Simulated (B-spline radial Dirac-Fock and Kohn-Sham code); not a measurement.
Model: multi-electron Dirac-Fock with separately optimised hole states, Breit and Lamb-shift corrections added in first order. Program: a radial B-spline solver. Free atoms and ions in their tabulated ground configurations, energies from the vacuum level.

Problem. Order these levels by binding energy, lowest first.
A. Au³⁺ 2s
B. Hf²⁺ 2p1/2
C. Mt⁷⁺ 3p1/2
D. Gd⁴⁺ 2s
E. Og 3p1/2
F. Og 3d3/2

Solution. F (7728.7 eV), D (8443.9 eV), C (9194.5 eV), B (10761.7 eV), E (12166.6 eV), A (14408.3 eV).

Values without a named source are computed, but for edge energies of neutral atoms, which are taken from tables.
